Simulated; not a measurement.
Ionisation ladder of americium, from Am44+ to Am65+. Each ion is in the ground configuration listed by NIST, and IE = E(next ion) - E(this ion). Calculated with a radial shooting solver on a logarithmic mesh with Libxc functionals: scalar-relativistic Kohn-Sham, LDA (Slater exchange, VWN5 correlation), spin-polarised, spherical densities, finite nucleus; open shells are filled with parallel spins first (spin-orbit coupling, left out, can overturn this in heavy ions); Fermi nuclear charge, rms radius 5.9048 fm.

species      configuration  E (hartree)  IE, Delta-SCF (eV)  -e(HOMO) (eV)     HOMO  <r> HOMO (bohr)  IE, NIST (eV)    kind  error (eV)
Am44+        [Kr] 4d10 4f5  -29159.7906              2174.7         2137.4    4f up            0.292           2160  theory       +14.7
Am45+        [Kr] 4d10 4f4  -29079.8715              2251.4         2213.8    4f up            0.289           2240  theory       +11.4
Am46+        [Kr] 4d10 4f3  -28997.1324              2329.1         2291.0    4f up            0.287           2320  theory        +9.1
Am47+        [Kr] 4d10 4f2  -28911.5398              2407.6         2369.1    4f up            0.284           2410  theory        -2.4
Am48+        [Kr] 4d10 4f1  -28823.0615              2487.0         2448.1    4f up            0.282           2480  theory        +7.0
Am49+            [Kr] 4d10  -28731.6659              2903.2         2868.6       4d            0.304           2874  theory       +29.2
Am50+             [Kr] 4d9  -28624.9741              2977.4         2942.6  4d down            0.302           2946  theory       +31.4
Am51+             [Kr] 4d8  -28515.5583              3051.9         3016.9  4d down            0.300           3021  theory       +30.9
Am52+             [Kr] 4d7  -28403.4040              3126.7         3091.6  4d down            0.299           3101  theory       +25.7
Am53+             [Kr] 4d6  -28288.4991              3201.8         3166.6  4d down            0.297           3178  theory       +23.8
Am54+             [Kr] 4d5  -28170.8341              3295.3         3259.2    4d up            0.295           3251  theory       +44.3
Am55+             [Kr] 4d4  -28049.7324              3372.7         3336.3    4d up            0.294           3402  theory       -29.3
Am56+             [Kr] 4d3  -27925.7888              3450.4         3413.8    4d up            0.292           3479  theory       -28.6
Am57+             [Kr] 4d2  -27798.9895              3528.4         3491.7    4d up            0.291           3563  theory       -34.6
Am58+             [Kr] 4d1  -27669.3223              3606.7         3569.9    4d up            0.289           3641  theory       -34.3
Am59+                 [Kr]  -27536.7785              4055.7         4020.4       4p            0.291           3956  theory       +99.7
Am60+    [Ar] 3d10 4s2 4p5  -27387.7340              4132.7         4097.5  4p down            0.290           4033  theory       +99.7
Am61+    [Ar] 3d10 4s2 4p4  -27235.8607              4208.7         4174.1  4p down            0.289           4115  theory       +93.7
Am62+    [Ar] 3d10 4s2 4p3  -27081.1924              4304.5         4268.3    4p up            0.287           4191  theory      +113.5
Am63+    [Ar] 3d10 4s2 4p2  -26923.0048              4382.9         4346.9    4p up            0.286           4642  theory      -259.1
Am64+    [Ar] 3d10 4s2 4p1  -26761.9379              4460.2         4424.8    4p up            0.285           4733  theory      -272.8
Am65+        [Ar] 3d10 4s2  -26598.0285              4983.1         4947.4       4s            0.272           4960  theory       +23.1

Reference values: NIST Atomic Spectra Database (exp. = measured, semi-emp. = semi-empirical, theory = theoretical value adopted there). The ionisation energy per charge of the ion left behind rises most, in proportion, at Am49+ ([Kr] 4d10), from 50.755 to 58.065 eV. Open shells are spherical and high-spin; term and fine-structure splittings are not resolved. Spin-orbit splitting is averaged out at the scalar-relativistic level.

Time and hardware: 23 timed runs behind this took 0.14 to 0.2 s of wall time each (median 0.17 s), on one thread (processor not recorded).
